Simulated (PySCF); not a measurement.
C6H5Cl3Si.
Structure used (PBE0-D3(BJ)/def2-SVP), in Å, numbered top down from 1:
```xyz
15
C6H5Cl3Si angstrom
Cl     2.823   -2.317    0.510
Si     2.375   -0.398   -0.066
Cl     3.100   -0.145   -1.970
Cl     3.366    0.875    1.203
C      0.552   -0.079   -0.024
C     -0.054    0.467    1.117
C     -1.432    0.667    1.154
C     -2.216    0.329    0.052
C     -1.622   -0.208   -1.090
C     -0.245   -0.410   -1.130
H      0.557    0.745    1.980
H     -1.895    1.094    2.047
H     -3.296    0.490    0.081
H     -2.234   -0.466   -1.957
H      0.215   -0.818   -2.034
```

Level: CAM-B3LYP/def2-SVPD in PySCF, non-relativistic, on one gas-phase PBE0-D3(BJ)/def2-SVP geometry that isn't relaxed in the solvent. The solvent is an IEF-PCM continuum (Bondi radii, 1.10 Å for H, scaled by 1.2), and excitations are vertical TDDFT with non-equilibrium linear response and a frozen core. Specific hydrogen bonds and non-electrostatic terms are outside this model.

Gas-phase singlets (H = HOMO, L = LUMO):

```csv
state,E (eV),λ (nm),f,leading configurations
S1,5.302,234,0.008,"H→L 64%, H-1→L+1 33%"
S2,5.923,209,0.111,"H-1→L 74%, H→L+1 24%"
S3,6.842,181,0.308,"H-1→L+1 62%, H→L 32%"
S4,6.858,181,0.841,"H→L+1 71%, H-1→L 22%"
S5,6.904,180,0.031,H-3→L 84%
```

Question: How does the list change in chloroform (ε = 4.711)?

Answer: 
| state | E (eV) | λ (nm) | f | leading configurations | change by rank (eV) |
| --- | --- | --- | --- | --- | --- |
| S1 | 5.281 | 235 | 0.016 | H→L 68%, H-1→L+1 30% | -0.021 |
| S2 | 5.865 | 211 | 0.184 | H-1→L 79%, H→L+1 19% | -0.058 |
| S3 | 6.663 | 186 | 0.993 | H→L+1 78%, H-1→L 18% | -0.179 |
| S4 | 6.685 | 185 | 0.422 | H-1→L+1 67%, H→L 29% | -0.173 |
| S5 | 6.907 | 180 | 0.017 | H-2→L 86% | +0.003 |

Question: Give the list for methanol (ε = 32.61), n² = 1.77.

Answer: 
```json
{"state": "S1", "E (eV)": "5.284", "λ (nm)": "235", "f": "0.015", "leading configurations": "H→L 68%, H-1→L+1 30%", "change by rank (eV)": "-0.018"}
{"state": "S2", "E (eV)": "5.873", "λ (nm)": "211", "f": "0.171", "leading configurations": "H-1→L 78%, H→L+1 20%", "change by rank (eV)": "-0.050"}
{"state": "S3", "E (eV)": "6.704", "λ (nm)": "185", "f": "0.964", "leading configurations": "H→L+1 77%, H-1→L 19%", "change by rank (eV)": "-0.138"}
{"state": "S4", "E (eV)": "6.720", "λ (nm)": "185", "f": "0.387", "leading configurations": "H-1→L+1 67%, H→L 29%", "change by rank (eV)": "-0.138"}
{"state": "S5", "E (eV)": "6.905", "λ (nm)": "180", "f": "0.017", "leading configurations": "H-2→L 86%", "change by rank (eV)": "+0.001"}
```

Question: How do the frontier levels move from gas to methanol?

Answer: 
```
orbital  gas (eV)  solvent (eV)  change (eV)                      Löwdin shares, gas                  Löwdin shares, solvent
 LUMO+2      0.56          0.54        -0.02  Si2 23 %, Cl4 21 %, Cl3 20 %, Cl1 18 %  Si2 24 %, Cl4 22 %, Cl3 21 %, Cl1 20 %
 LUMO+1      0.25          0.46        +0.21     C9 18 %, C6 18 %, C7 18 %, C10 17 %     C9 18 %, C7 17 %, C6 17 %, C10 17 %
   LUMO     -0.33         -0.17        +0.16     C5 19 %, C8 18 %, C10 12 %, C6 11 %     C5 19 %, C8 18 %, C10 11 %, C6 11 %
   HOMO     -9.08         -8.87        +0.21     C10 21 %, C7 21 %, C6 19 %, C9 19 %     C10 21 %, C7 20 %, C6 20 %, C9 19 %
 HOMO-1     -9.13         -8.97        +0.16      C5 25 %, C8 23 %, C9 12 %, C6 11 %      C5 25 %, C8 24 %, C9 11 %, C7 10 %
 HOMO-2    -10.55        -10.59        -0.04            Cl1 39 %, Cl3 31 %, Cl4 29 %   C5 19 %, Cl1 16 %, Si2 12 %, Cl3 10 %
 HOMO-3    -10.66        -10.65        +0.01   Cl1 23 %, C5 19 %, Si2 12 %, Cl3 11 %            Cl1 36 %, Cl3 32 %, Cl4 31 %
```

The HOMO–LUMO gap goes from 8.75 to 8.70 eV. Rows go by rank; for HOMO-3 and HOMO-2 the atom shares or the degeneracy differ between the runs, so the row needn't follow one orbital.

Timing: 3 timed runs behind this (TDDFT CAM-B3LYP/def2-SVPD; inputs of 15 atoms) needed 67 to 97 s of wall time each, on one thread of AMD EPYC 7R43. The hosts were shared, so the times are rough.
